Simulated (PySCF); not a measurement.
Gas-phase reaction: 3 Si(OH)3OCH3 + 2 C3H6 (cyclic) + 3 SiH2 → 3 SiO(OH)2 + 3 (CH3)3SiOH

Computed with PySCF (xtb for GFN2) and rigid-rotor harmonic-oscillator thermochemistry at 1 bar. † marks an energy on the PBE0/def2-TZVP geometry and frequencies; other levels use their own. MP2 and CCSD(T) freeze the core. All species are closed-shell singlets. No R ln 2 is added for the mirror-image form of Si(OH)3OCH3. Si(OH)3OCH3, SiO(OH)2: computed as isolated molecules; such fragments, hydroxides, amides, oligomers or adducts are transient or little studied in the gas. MP2 isn't extrapolated to the basis-set limit; its ΔH°(298 K) is -811.7 kJ in def2-SVP and -961.7 kJ in def2-TZVPP. CCSD(T) isn't extrapolated to the basis-set limit. The harmonic model lacks anharmonicity and excited electronic states, which grow with temperature; levels with a mode under 35 cm⁻¹ are left out. Internal rotation in Si(OH)3OCH3, SiO(OH)2, (CH3)3SiOH is treated as a harmonic vibration of one conformer, which makes the entropy rough.

```
level              ΔE electronic, kJ  ΔH°(298 K), kJ  ΔS°(298 K), J/K  ΔG°(2500 K), kJ
-----------------  -----------------  --------------  ---------------  ---------------
BLYP/def2-TZVP†                 -900            -867             -242             -361
CCSD(T)/def2-SVP†               -732            -700             -242             -194
GFN2-xTB                        -704            -648             -199             -213
HF/def2-TZVP†                   -726            -693             -242             -187
MP2/def2-TZVPP†                 -994            -962             -242             -456
PBE/def2-TZVP†                  -943            -910             -242             -404
PBE0/def2-SVP†                  -798            -766             -242             -260
LDA/def2-TZVP†                  -962            -929             -242             -423
```
ΔH° is lowest at MP2/def2-TZVPP† and highest at GFN2-xTB. No reference value is set beside these.
